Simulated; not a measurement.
Ionisation ladder of antimony, from Sb44+ to Sb50+. Each ion is in the ground configuration listed by NIST, and IE = E(next ion) - E(this ion), with E = 0 for the bare nucleus. Method: Dirac Kohn-Sham, relativistic LDA (MacDonald-Vosko exchange, VWN5 correlation), spin-unpolarised, spherical densities, finite nucleus; open shells fill j = l - 1/2 first; Fermi nuclear charge, rms radius 4.6802 fm; computed with a radial shooting solver on a logarithmic mesh with Libxc functionals.

species  configuration  E (hartree)  IE, Delta-SCF (eV)  -e(HOMO) (eV)   HOMO  IE, NIST (eV)    kind  error (eV)
Sb44+     [He] 2s2 2p3  -4143.61865              7380.4         7267.9  2p3/2           7390  theory        -9.6
Sb45+     [He] 2s2 2p2  -3872.39526              7893.8         7775.1  2p1/2           7887  theory        +6.8
Sb46+     [He] 2s2 2p1  -3582.30350              8131.3         8012.6  2p1/2           8140  theory        -8.7
Sb47+         [He] 2s2  -3283.48511              8461.6         8365.0  2s1/2           8455  theory        +6.6
Sb48+         [He] 2s1  -2972.52831              8644.9         8556.9  2s1/2         8669.5  theory       -24.6
Sb49+             [He]  -2654.83371               35716          35287  1s1/2        35710.0  theory        +5.8
Sb50+              1s1  -1342.30256               36526          36140  1s1/2        36668.2  theory      -142.3

Reference values: NIST Atomic Spectra Database (exp. = measured, semi-emp. = semi-empirical, theory = theoretical value adopted there). The ionisation energy per charge of the ion left behind rises most, in proportion, at Sb49+ ([He]), from 176.43 to 714.32 eV. Spin polarisation and multiplet splitting are left out, so open shells lie too high by an amount that depends on their filling.

Beside tabulated values, note that spin-unpolarised runs miss the spin-polarisation part of the exchange energy of open shells.

Run times: 7 timed runs behind this took 0.02 to 0.04 s of wall time each (median 0.02 s), on one thread (processor not recorded).
